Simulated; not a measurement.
Reactions of BF2H3OSi, SMILES `FB(F)O[SiH3]`.

Gas-phase electronic energies from the program, PBE0-D4/def2-TZVP geometries. CCSD(T)/CBS adds triple-zeta CCSD(T) − MP2 to the extrapolated MP2 energy (def2 sets, frozen cores). This one scheme is used for every species. Double bonds are as drawn, so ΔE can hold a change between cis and trans. Each species was taken in one conformer, which may not be the lowest.

Problem. Order these by ΔE at CCSD(T)/CBS, lowest first. (Best estimate.)
A. `FB(F)O[SiH3]` + `[NH2][Al]([NH2])[F]` → `[NH2][Al]([F])[NH][SiH3]` + `OB(F)F`
B. `FB(F)O[SiH3]` + HCl → `FB(Cl)O[SiH3]` + H–F
C. `FB(F)O[SiH3]` + `[OH][Al]([OH])[Cl]` → `[OH][Al]([Cl])[O][SiH3]` + `OB(F)F`
D. `FB(F)O[SiH3]` + CH₃NH₂ → `CNB(F)F` + `O[SiH3]`
E. `FB(F)O[SiH3]` + H₂S → `FB(S)O[SiH3]` + H–F
F. `FB(F)O[SiH3]` + `S/C=C1/BN1` → `FB(S)O[SiH3]` + `F/C=C1/BN1`

Solution. C (-20.6 kJ/mol), D (+10.4 kJ/mol), A (+29.6 kJ/mol), B (+60.1 kJ/mol), E (+76.7 kJ/mol), F (+133.4 kJ/mol).

Largest T1 diagnostic: 0.014, for `F/C=C1/BN1`.

Wall-clock times of runs on species here: PBE0-D4/def2-TZVP vibrational analysis (15 runs), 1.2 s to 3.7 min each. They ran on 2 to 4 threads of various Arm Neoverse and Intel Xeon processors (where recorded). Some shared hosts; development build.
